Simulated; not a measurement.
Values are calculated unless marked as measured or tabulated.
Species: Fm LXXIII. Configuration: [Ar] 3d10.

Level of theory: Dirac Kohn-Sham, PBE, spin-unpolarised, spherical densities, point nucleus (a radial shooting solver on a logarithmic mesh with Libxc functionals).

Energy parts (eV):
| part | energy |
|---|---|
| total | -813721.07 |
| kinetic | 1086089.18 |
| electron-nucleus | -2002138.77 |
| Hartree | 112260.94 |
| exchange-correlation | -9932.42 |

Orbitals (lengths in bohr, moments of r in powers of bohr; r(90%) holds 90 % of the orbital's charge):
orbital	occ.	eigenvalue (eV)	r(90%)	<r^4>	small-component weight
1s1/2	2	-147658.4	0.0224	1.228e-07	1.56e-01
2s1/2	2	-32463.97	0.0785	0.00001574	3.76e-02
2p1/2	2	-31565.20	0.0674	8.757e-06	3.77e-02
2p3/2	4	-25669.65	0.0824	0.00001928	3.07e-02
3s1/2	2	-11794.40	0.187	0.0005160	1.36e-02
3p1/2	2	-11405.77	0.179	0.0004267	1.35e-02
3p3/2	4	-9949.062	0.204	0.0007286	1.15e-02
3d3/2	4	-9391.667	0.181	0.0004371	1.13e-02
3d5/2	6	-9105.701	0.187	0.0005056	1.09e-02

The highest occupied level is 3d5/2 at -9105.7 eV. The density falls to 0.001 e/bohr^3 at r = 0.47 bohr.

The run behind this needed 0.08 s on one thread (processor not recorded).
